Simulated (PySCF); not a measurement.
Someone meant to run CASSCF(10,9)/STO-3G (PySCF) on C4H12O2Sn, singlet, at a GFN2-xTB geometry (such geometries of metal compounds can be far from the true shape) (all electrons, no relativity).

Here is a job for PySCF.
```python
from pyscf import gto, scf, mcscf
import numpy

mol = gto.M(
    atom='''
Sn   -0.07182189    0.96494209    0.21031664
O     1.25395001    0.23050846   -1.04369982
C     2.40208675   -0.53017316   -0.77964827
C     2.10078306   -1.90219137   -0.19939432
O    -1.24118384   -0.40202461    1.00631654
C    -2.27784292   -1.13906885    0.41582397
C    -1.80363414   -2.09006666   -0.67074941
H     0.57752712    1.55439715    1.64136342
H    -0.84175863    1.99560861   -0.86761202
H     2.90177367   -0.63508901   -1.74939738
H     3.07860785    0.01288065   -0.10840182
H     1.58500120   -1.79190225    0.75438048
H     3.02523758   -2.45220478   -0.04462141
H     1.46130830   -2.45931155   -0.87887379
H    -3.04469591   -0.46849458    0.00909722
H    -2.72756159   -1.70548682    1.23925065
H    -1.33825727   -1.52315421   -1.47692285
H    -2.64537840   -2.65128298   -1.06772349
H    -1.07119553   -2.78193529   -0.26349678
''',
    basis='sto-3g',
    verbose=4,
)

mf = scf.RHF(mol)
mf.kernel()
mc = mcscf.CASSCF(mf, 9, 10)
mc.fix_spin_(ss=0.0)
mc.max_cycle_macro = 1
mc.kernel()
occ = numpy.linalg.eigvalsh(mc.fcisolver.make_rdm1(mc.ci, mc.ncas, mc.nelecas))[::-1]
ss = mc.fcisolver.spin_square(mc.ci, mc.ncas, mc.nelecas)[0]
print('natural occupations', occ.round(4), ' <S^2>', round(ss, 4))
```

Output, abridged:

```
CAS (5e+5e, 9o), ncore = 46, nvir = 14
max_cycle_macro = 1
max_cycle_micro = 4
conv_tol = 1e-07
conv_tol_grad = None
orbital rotation max_stepsize = 0.02
orbital rotation threshold for CI restart = 0.01
augmented hessian ah_max_cycle = 30
augmented hessian ah_conv_tol = 1e-12
augmented hessian ah_linear dependence = 1e-14
augmented hessian ah_level shift = 1e-08
augmented hessian ah_start_tol = 2.5
augmented hessian ah_start_cycle = 3
augmented hessian ah_grad_trust_region = 3
kf_trust_region = 3
kf_interval = 4
ci_response_space = 4
ci_grad_trust_region = 3
with_dep4 0
natorb = False
canonicalization = True
sorting_mo_energy = False
ao2mo_level = 2
internal_rotation = False
******** <class 'pyscf.fci.addons.SpinPenaltyFCISolver'> ********
max. cycles = 50
conv_tol = 1e-08
davidson only = True
linear dependence = 1e-12
level shift = 0.001
max iter space = 12
nroots = 1
pspace_size = 400
spin = None
CASCI E = -6267.64754074167  S^2 = 0.0000000
Set conv_tol_grad to 0.000316228
macro iter   1 ( 21 JK    4 micro), CASSCF E = -6267.66593843683  dE = -1.83976952e-02  S^2 = 0.0000000
               |grad[o]|=0.0288  |grad[c]|= 0.11  |ddm|=0.0344  |maxRot[o]|=0.225
1-step CASSCF not converged,   1 macro ( 21 JK   4 micro) steps
CASSCF canonicalization
Density matrix diagonal elements [1.9895922  1.98598278 1.98961865 1.98083119 1.97221123 0.0405791
 0.02918764 0.00871947 0.00327774]
CASSCF energy = -6267.66593843683
CASCI E = -6267.66593843683  E(CI) = -18.2123507629594  S^2 = 0.0000000
natural occupations [1.9948 1.9946 1.9917 1.974  1.9666 0.0389 0.0278 0.0084 0.0032]  <S^2> 0.0
```

Problem. What went wrong, and how is it mended?

Solution. max_cycle_macro is too small. The run doesn't converge: `1-step CASSCF not converged,   1 macro ( 21 JK   4 micro) steps`. Mend: leave the default.
```diff
 mc.fix_spin_(ss=0.0)
-mc.max_cycle_macro = 1
 mc.kernel()
```
The mended run converges to -6267.69326 Eh.
